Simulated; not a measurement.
All-electron atom: Mt in [Rn] 5f14 6d7 7s1 7d1 (a chosen configuration; the ground configuration is not known).

Calculated with a radial shooting solver on a logarithmic mesh with Libxc functionals: non-relativistic Kohn-Sham, revPBE, spin-unpolarised, spherical densities, point nucleus; relativity is left out, which matters for an element this heavy.

Energy parts (eV):
| part | energy |
|---|---|
| total | -1044634.20 |
| kinetic | 1044458.35 |
| electron-nucleus | -2476654.17 |
| Hartree | 403212.36 |
| exchange-correlation | -15650.74 |

Orbitals (lengths in bohr, moments of r in powers of bohr; <r^-3> diverges for s and p1/2):
orbital  occ.  eigenvalue (eV)       <r^4>  <r^-3>
1s          2        -142864.6   1.653e-07       -
2s          2        -25652.65  0.00002517       -
2p          6        -24958.27  0.00001545   47760
3s          2        -6845.343   0.0007681       -
3p          6        -6492.759   0.0006550   11210
3d         10        -5833.950   0.0004035    2078
4s          2        -1898.197     0.01313       -
4p          6        -1725.708     0.01304    3142
4d         10        -1401.674     0.01243   547.0
4f         14        -945.4823     0.01021   153.7
5s          2        -451.2582      0.1924       -
5p          6        -376.9403      0.2182   863.0
5d         10        -242.4664      0.2953   133.1
5f         14         -72.9531      0.6825   26.96
6s          2         -71.6231       4.195       -
6p          6         -48.3237       6.298   153.0
6d          7         -13.2814       25.80   13.81
7s          1          -7.5236       241.4       -
7d          1          -0.7274       22010  0.1571

The highest occupied level is 7d at -0.727 eV. Summed over all electrons, <r^2> = 193.6 bohr^2, which gives a Langevin (diamagnetic) susceptibility term of -153 x 10^-6 cm^3/mol. Virial ratio -V/T = 2.00017. The density falls to 0.001 e/bohr^3 at r = 4.48 bohr. The electron density at the nucleus is 9.401e+05 e/bohr^3.

Timing: the calculation behind this took 0.13 s of wall time on one thread (processor not recorded).
